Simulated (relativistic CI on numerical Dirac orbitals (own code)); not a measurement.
Cm18+: sensitivity of the levels to the model

Base calculation: Dirac-Coulomb-Breit CI, KLI orbitals optimised for each configuration, a model potential for QED, unscaled Slater integrals.

CI space (outside the closed core [Kr] 4d10 4f14): 5s2.5p6.5d10, 5s2.5p6.5d9.5f, 5s2.5p6.5d9.6s, 5s2.5p6.5d9.5g, 5s2.5p6.5d9.6p, 5s2.5p5.5d10.5f, 5s2.5p6.5d9.6d, 5s2.5p5.5d10.5g, 5s.5p6.5d10.5f, 5s2.5p5.5d10.6s, 5s2.5p6.5d9.7s, 5s2.5p6.5d9.6f, 5s2.5p6.5d9.7p, 5s2.5p5.5d10.6p, 5s2.5p6.5d9.7d, 5s.5p6.5d10.5g, 5s2.5p6.5d9.6g, 5s2.5p6.5d9.8s, 5s2.5p6.5d9.8p. Double excitations out of closed p, d and f shells are left out; levels of such configurations are missing from the list, as are those of other unlisted configurations, and high levels can miss mixing partners.

The lowest level and the first level of each name with at least 55 % of one term (blank where a level has no safe partner in the second run):

```csv
Level,Base (cm⁻¹),Shift (cm⁻¹)
5s2.5p6.5d10 1S_0,0,0
5s2.5p6.5d9.6s 3D_3,844649,-1263
5s2.5p6.5d9.6s 3D_1,944437,-1058
5s2.5p6.5d9.5f 3P°_0,983419,-1143
5s2.5p6.5d9.5f 3P°_1,994308,-1143
5s2.5p6.5d9.5f 3H°_5,1015507,-1149
5s2.5p6.5d9.5f 3H°_6,1023834,-1157
5s2.5p6.5d9.5f 3F°_3,1028576,-1136
5s2.5p6.5d9.5f 3F°_4,1046519,-1147
5s2.5p6.5d9.5f 3G°_5,1054834,-1151
5s2.5p6.5d9.5f 3D°_1,1074144,-1143
5s2.5p6.5d9.5f 3H°_4,1111296,-1164
5s2.5p6.5d9.5f 3G°_3,1141396,-1165
5s2.5p6.5d9.6p 3F°_2,1184189,-883
```

At this charge energies of transitions that change n are usually good to better than 1 %, and those within a shell (Δn = 0) to a few per cent.

Question: One thing was changed in a second run, which moved the levels as shown. Which?
A. P86 correlation estimate
B. one mean potential for all configurations
C. configuration mixing switched off
D. QED terms removed
E. Breit term removed

Answer: B. One mean potential for all configurations. One potential for all configurations removes the relaxation of the orbitals, which moves whole configurations and changes the integrals a little.

LS names give the leading component of a level, which can be under half, so a name can repeat, a term be missing and a line seem to break the LS rules.

Time and hardware: of two timed runs behind this, the shorter took 0.72 s of wall time and the longer 1.9 s, on one thread of AMD EPYC 9R45 (Zen 5). The hosts were shared with other jobs, which can slow a run.
